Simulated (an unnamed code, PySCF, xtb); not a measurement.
Breaking the B1–H2 bond in BClH2 (SMILES BCl) (multiplicity 1 held, fragments rigid). Energies count from the point at 1.185 Å.
Geometry at that point (charge 0, multiplicity 1):
```xyz
4

B     -0.0167    -0.3990    -1.1183
H     -1.0656    -0.4900    -1.6631
H      1.0164    -0.6832    -1.6253
Cl     0.0078     0.1864     0.5224
```

Restricted levels (R-, RO-) in cc, def2 and unpolarised 6-31G sets keep to the state of the molecule at rest. Unrestricted levels (U-) break spin symmetry where that is lower. Active spaces are followed from a long bond inwards. Curves can end on different states.

Correlated levels freeze the cores. Rows in 3-21G, 6-31G* carry no dispersion term and start afresh at each structure (6-31G* with six Cartesian d functions).

Programs: the unnamed code with Gaussian orbitals; PySCF for 3-21G rows, 6-31G* rows; xtb for the GFN methods.  The GFN methods have no spin term and hold the electronic entropy of 300 K.

```
level                                  energy at R = 3.793 Å (kcal/mol)
-------------------------------------  --------------------------------
GFN2-xTB                                                         122.85
R-HF/3-21G                                                       189.75
R-HF/6-31G*                                                      187.14
R-PBE/cc-pV(T+d)Z                                                   [?]
U-PBE/cc-pV(T+d)Z                                                104.53
U-r2SCAN/cc-pV(T+d)Z                                             103.81
U-B3LYP/cc-pV(T+d)Z                                              108.26
R-SCS-MP2/cc-pV(T+d)Z                                               [?]
FIC-MRCISD on CASSCF(2,2)/cc-pV(T+d)Z                            107.18
```

Complete the blanks.


- R-PBE/cc-pV(T+d)Z, energy at R = 3.793 Å (kcal/mol): 128.17
- R-SCS-MP2/cc-pV(T+d)Z, energy at R = 3.793 Å (kcal/mol): 138.42

Doubts at one or more of the structures used: a restricted determinant that unrestricted orbitals would lower (R-HF/3-21G, R-HF/6-31G*, R-PBE/cc-pV(T+d)Z, R-SCS-MP2/cc-pV(T+d)Z); a spin-contaminated determinant (U-PBE/cc-pV(T+d)Z, U-r2SCAN/cc-pV(T+d)Z, U-B3LYP/cc-pV(T+d)Z).
